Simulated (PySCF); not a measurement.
**[Ce(MeOH)2]3+ at several levels of theory**

Computed with PySCF 2.14.0 (density fitting, no spin-orbit coupling) at the geometry relaxed with TPSS:

```xyz
13
[Ce(MeOH)2]3+ (singlet in the valence; each metal's 4f electrons, 1 of them, lie in its core potential, out of spins and levels)
Ce    1.2590    0.0000    0.0000
O     0.0244    0.4552    1.8786
H    -0.9679    0.4128    1.9195
C     0.4597    0.8763    3.3262
H     0.0549    0.0993    3.9930
H     1.5598    0.8929    3.3201
H     0.0225    1.8735    3.4870
O     0.0244   -0.4552   -1.8786
H    -0.9679   -0.4128   -1.9195
C     0.4597   -0.8763   -3.3262
H     0.0549   -0.0993   -3.9930
H     1.5598   -0.8929   -3.3201
H     0.0225   -1.8735   -3.4870
```

| level | basis | state | HOMO (eV) | gap (eV) | charge on Ce1 (e) | population of f-type functions on Ce1 (polarisation alone where 4f lies in the core) | dipole about the centre of mass (D) | largest force component (eV/Å) |
| --- | --- | --- | --- | --- | --- | --- | --- | --- |
| TPSS | Ce lcecp-1-SVP with ECP47, O def2-SVP, H def2-SVP, C def2-SVP | singlet | -21.37 | 3.88 | 2.07 | 0.04 | 1.79 | 0.02 |
| PBE0 | the same | singlet | -22.74 | 5.87 | 2.15 | 0.04 | 1.56 | 0.55 |
| TPSS | Ce lcecp-1-TZVP with ECP47, O def2-TZVP, H def2-TZVP, C def2-TZVP | singlet | -21.36 | 3.98 | 2.23 | 0.06 | 1.76 | 0.39 |

In the lcecp rows the 4f levels are missing from HOMO and gap, and the state counts the valence alone.

Charges are Mulliken's, which hang on the basis. The relaxation used the grid (50, 194), these runs (75, 302) or, all-electron (x2c bases, spin-free X2C Hamiltonian), (99, 590).

**Question.** A further run in the first row's basis gives HOMO (eV) -26.64, gap (eV) 13.17, charge on Ce1 (e) 2.42, population of f-type functions on Ce1 (polarisation alone where 4f lies in the core) 0.04, dipole about the centre of mass (D) 0.77, largest force component (eV/Å) 1.48. Which level was it?
A. HF
B. BP86
C. r2SCAN

**Answer.** A. The others give HOMO -21.52 eV (r2SCAN); -21.32 eV (BP86).

In the first row's basis the gap widens with exact exchange: 3.6 to 4.2 eV for BP86, TPSS, r2SCAN (none); 5.9 eV for PBE0 (a fixed share); 13.2 eV for Hartree–Fock (rising or full at long range).

No frequency check is given that shows the relaxed geometry to be a minimum. An lcecp potential fixes the number of 4f electrons, so in runs with it no electron can move into or out of that shell.

Run times: 6 timed runs behind this (inputs of 13 atoms) took 3.5 to 54 s of wall time each (median 11 s), on 2 threads of Arm Neoverse V2. The hosts were shared with other jobs, which can slow a run.
